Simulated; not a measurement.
`NCC(=O)[SeH]` + `[NH2][AlH2]` → `NC[NH][AlH2]` + `O=C[SeH]`  (substitution at a C–C bond)

Gas-phase electronic energies from the program, PBE0-D4/def2-TZVP geometries. CCSD(T)/CBS adds triple-zeta CCSD(T) − MP2 to the extrapolated MP2 energy (def2 sets, frozen cores). This one scheme is used for every species. For Se outer-core shells are correlated without core-valence functions, which leaves a few kJ/mol of doubt a bond. Scalar relativity is left out up to krypton. One conformer a species, not always the lowest.

`NCC(=O)[SeH]`:

```xyz
10

N    -1.684    0.140    0.017
C    -0.356   -0.393   -0.065
C     0.766    0.624    0.104
O     0.594    1.788    0.294
Se    2.583   -0.077   -0.005
H    -1.825    0.852   -0.688
H    -1.831    0.591    0.911
H    -0.211   -1.168    0.695
H    -0.205   -0.887   -1.030
H     2.170   -1.469   -0.233
```

`[NH2][AlH2]`:

Cartesian coordinates in Å:
```
N 0.404 -0.245 0.810
Al -0.357 0.217 -0.715
H 0.066 0.012 1.723
H 1.238 -0.804 0.892
H -1.669 1.101 -0.650
H 0.317 -0.280 -2.059
```

`NC[NH][AlH2]`:

```xyz
11

N    -1.445    0.946   -0.677
C    -0.098    0.414   -0.782
N     0.494    0.271    0.521
Al    1.163   -1.184    1.272
H    -1.819    1.168   -1.591
H    -2.059    0.265   -0.244
H     0.471    1.118   -1.405
H    -0.040   -0.566   -1.281
H     0.458    1.148    1.024
H     1.105   -2.528    0.435
H     1.769   -1.051    2.728
```

`O=C[SeH]`:

Cartesian coordinates in Å:
```
O 0.890 1.087 -1.091
C 0.466 0.379 -0.235
Se -1.260 -0.473 -0.336
H 1.012 0.141 0.695
H -1.108 -1.134 0.967
```

```json
{"species": "`NCC(=O)[SeH]`", "HF/def2-TZVPP energy (Eh)": "-2607.87820"}
{"species": "`[NH2][AlH2]`", "HF/def2-TZVPP energy (Eh)": "-298.75458"}
{"species": "`NC[NH][AlH2]`", "HF/def2-TZVPP energy (Eh)": "-392.84265"}
{"species": "`O=C[SeH]`", "HF/def2-TZVPP energy (Eh)": "-2513.76866"}
```

Work out ΔE.

ΔE = (-392.84265) + (-2513.76866) − (-2607.87820) − (-298.75458) = 0.02147 Eh = +56.4 kJ/mol. CCSD(T)/CBS gives +60.2 kJ/mol.

Largest T1 diagnostic among the species: 0.015.

From PBE to PBE0 (25 % exact exchange), in def2-TZVPP and without D4, ΔE moves by +3.4 kJ/mol.

Wall times of runs on species here (5 to 11 atoms): PBE0-D4/def2-TZVPP single point (4 runs), 1.5 to 4.1 s each on 2 to 4 threads; PBE0-D4/def2-TZVP relaxation (4 runs), 10 to 41 s each on 2 to 4 threads; PBE0-D4/def2-TZVP vibrational analysis (3 runs), 46 s to 3.2 min each on 2 threads; CCSD(T)/def2-TZVPP single point (4 runs), 8 s to 8.6 min each on 2 to 4 threads. They ran on Arm Neoverse N1 or Arm Neoverse V1 (where recorded). Some hosts were shared with other jobs. The program was a development build.
